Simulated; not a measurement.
Reaction (redistribution): `[OH][Ge]([OH])([F])[F]` + `C[O][Mg][F]` → `[OH][Ge]([F])([F])[F]` + `C[O][Mg][OH]`

Gas-phase electronic energies from the program, PBE0-D4/def2-TZVP geometries. CBS: MP2 limit from def2 TZ/QZ plus the TZ coupled-cluster correction, frozen cores. Functionals use def2-TZVPP. HSE06 is defined as in plane-wave codes. For Ge, Mg outer-core shells are correlated without core-valence functions, which leaves a few kJ/mol of doubt a bond. Scalar relativity is left out up to krypton. Each species was taken in one conformer, which may not be the lowest.

```tsv
level	ΔE (eV)
r2SCAN-D4	0.46
PBE0-D4	0.49
B2PLYP	0.47
revPBE	0.49
HSE06	0.48
BHLYP	0.46
HF/def2-SVP	0.51
CCSD/CBS(def2)	0.48
```

What does CCSD(T)/CBS give? (An estimate is asked.)

The calculation gave: +0.48 eV. The listed levels differ from it by -0.02, 0.01, -0.01, 0.01, 0.00, -0.02, 0.03, 0.00 eV.

Largest T1 diagnostic among the species: 0.012.

Leaving LDA and LC-ωPBE aside and taking each functional with its dispersion term where it has one, the values, not all of them listed here, spread over 0.06 eV, from r2SCAN-D4 to revPBE-D4. In def2-TZVPP, CCSD(T) changes the Hartree–Fock value by +0.03 eV (the triples alone add +0.01 eV) and MP2 changes it by +0.03 eV.

CCSD(T)/CBS has its own doubt, a few kJ/mol and more with outer-core shells, so smaller differences from it don't rank the levels.

Wall-clock times of runs on species here (6 to 8 atoms): revPBE-D4/def2-TZVPP single point (4 runs), 1.3 to 1.6 s each on 2 to 4 threads; CCSD(T)/def2-TZVPP single point (4 runs), 2.1 to 82 s each on 2 to 4 threads, plus one NVIDIA H100 GPU for one of the runs. They ran on AMD EPYC 7R13 or Arm Neoverse V1 (where recorded). Some hosts and some GPUs were shared, and the program was a development build.
